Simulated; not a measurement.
Species: C₅H₉, net charge 0, doublet state. It need not be the lowest isomer of its formula. SMILES: [CH2]/C=C\CC
Structure (B3LYP-D3(BJ)/def2-TZVP minimum search):
```xyz
14

C      1.8943     0.1547    -0.8744
C      1.1760     0.9192     0.0204
C      0.0191     0.5520     0.6897
C     -0.6955    -0.7507     0.5532
C     -1.9870    -0.6250    -0.2707
H      2.7879     0.5435    -1.3412
H      1.5975    -0.8497    -1.1431
H      1.5513     1.9182     0.2230
H     -0.4398     1.2872     1.3424
H     -0.9509    -1.1260     1.5500
H     -0.0470    -1.5008     0.0976
H     -2.6670     0.1031     0.1761
H     -1.7648    -0.2941    -1.2864
H     -2.5079    -1.5829    -0.3273
```
Charge 0, spin multiplicity 2.

Property: atomisation energy (electronic, to ground-state atoms), in kJ/mol. Valence correlation only, unless marked. Open shells are spin-unrestricted. Spin-orbit coupling is left out. No relativistic terms. The coupled-cluster limit lacks core correlation, which all-electron functionals hold. CBS marks a two-point X^-3 extrapolation of the correlation energy; Hartree-Fock from the larger set.

```json
[
 {"level": "HF/6-31G*", "program": "unnamed code", "atomisation energy (kJ/mol)": "4332.7"},
 {"level": "PBE/def2-TZVPD", "program": "unnamed code", "atomisation energy (kJ/mol)": "5783.3"},
 {"level": "revPBE-D4/def2-TZVPD", "program": "unnamed code + dftd4", "atomisation energy (kJ/mol)": "5687.3"},
 {"level": "revPBE/def2-TZVPD", "program": "unnamed code", "atomisation energy (kJ/mol)": "5603.0"}
]
```

Estimate the value at CCSD(T)/CBS(cc-pVTZ,cc-pVQZ) as computed with an electronic-structure code.

5663.0 kJ/mol
